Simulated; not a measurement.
One change: `C[B-]1(F)OC(C(F)(F)F)=CC(C(F)(F)F)=[O+]1` becomes `O[B-]1(F)OC(C(F)(F)F)=CC(C(F)(F)F)=[O+]1`.

PBE0-D4/def2-TZVP geometries, multiplicity 1. Each molecule was computed in one conformer, which needn't be the lowest.

```
                                        property  `C[B-]1(F)OC(C(F)(F)F)=CC(C(F)(F)F)=[O+]1`
size of the dipole moment (B3LYP/def2-TZVPP) / D                                        2.61
         HOMO–LUMO gap (ωB97M-V/def2-TZVPP) / eV                                        9.46
              LUMO energy (PBE0/def2-TZVPP) / eV                                       -3.63
             HOMO energy (B3LYP/def2-TZVPP) / eV                                       -8.59
              HOMO energy (PBE0/def2-TZVPP) / eV                                       -8.78
             LUMO energy (B3LYP/def2-TZVPP) / eV                                       -3.84
```

(1) What does the change do to each property? (Estimate.)

Results:

(1) The calculation gave: 
```
                                        property  `O[B-]1(F)OC(C(F)(F)F)=CC(C(F)(F)F)=[O+]1`  shift
size of the dipole moment (B3LYP/def2-TZVPP) / D                                        2.01  -0.60
         HOMO–LUMO gap (ωB97M-V/def2-TZVPP) / eV                                        9.58   0.12
              LUMO energy (PBE0/def2-TZVPP) / eV                                       -3.60   0.03
             HOMO energy (B3LYP/def2-TZVPP) / eV                                       -8.70  -0.11
              HOMO energy (PBE0/def2-TZVPP) / eV                                       -8.90  -0.12
             LUMO energy (B3LYP/def2-TZVPP) / eV                                       -3.81   0.03
```

Dipoles are sizes alone; their direction can turn.

B3LYP here is the variant with VWN-RPA as its local correlation; programs differ in this.

Wall times of runs on species here (18 to 20 atoms): PBE0-D4/def2-TZVPP single point (2 runs), 4.1 to 7 s each; wB97M-V/def2-TZVPP single point (2 runs), 4.7 to 6.5 s each; B97M-V/def2-TZVPP single point (2 runs), 3.9 to 7.5 s each; PBE0-D4/def2-TZVP relaxation (2 runs), 20 to 41 s each. They ran on one NVIDIA H100 GPU, with 11 threads of AMD EPYC 7R13. The hosts were shared, and the program was a development build.
